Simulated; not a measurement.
S3+, configuration [Ne] 3s2 3p1. Method: Dirac Kohn-Sham, LDA (Slater exchange, Perdew-Wang correlation), spin-unpolarised, spherical densities, finite nucleus; open shells are shared between the two j in proportion to 2j + 1; Fermi nuclear charge, rms radius 3.2611 fm; computed with a radial shooting solver on a logarithmic mesh with Libxc functionals.

Normalised radial functions P(r) = r R(r) (large component), r in bohr:

r	2p3/2	3d3/2
0.005747	0.0041	0.0000
0.007364	0.0067	0.0000
0.009362	0.0107	0.0000
0.012	0.0171	0.0000
0.01537	0.0274	0.0000
0.01954	0.0428	0.0001
0.02504	0.0672	0.0002
0.03184	0.1030	0.0004
0.0408	0.1578	0.0007
0.05186	0.2342	0.0014
0.06646	0.3445	0.0027
0.08449	0.4872	0.0052
0.1083	0.6732	0.0097
0.1376	0.8838	0.0176
0.1764	1.1118	0.0315
0.2242	1.3066	0.0537
0.2873	1.4315	0.0896
0.3682	1.4306	0.1437
0.4681	1.2882	0.2172
0.5998	1.0163	0.3170
0.7625	0.6946	0.4329
0.9771	0.3873	0.5594
1.242	0.1753	0.6640
1.592	0.0575	0.7150
2.024	0.0136	0.6749
2.593	0.0019	0.5351
3.297	0.0002	0.3455
4.224	0.0000	0.1667
5.37	0.0000	0.0589
6.882	0.0000	0.0131

2p3/2: eigenvalue -197.87 eV, 0 radial nodes, <r> = 0.442 bohr, 90 % of the charge inside 0.737 bohr. 3d3/2 (empty): eigenvalue -24.197 eV, 0 radial nodes, <r> = 1.98 bohr, 90 % of the charge inside 3.11 bohr.

Run time: the run behind this took 0.09 s of wall time on one thread of Arm Neoverse N1. The host was shared with other jobs, which can slow a run.
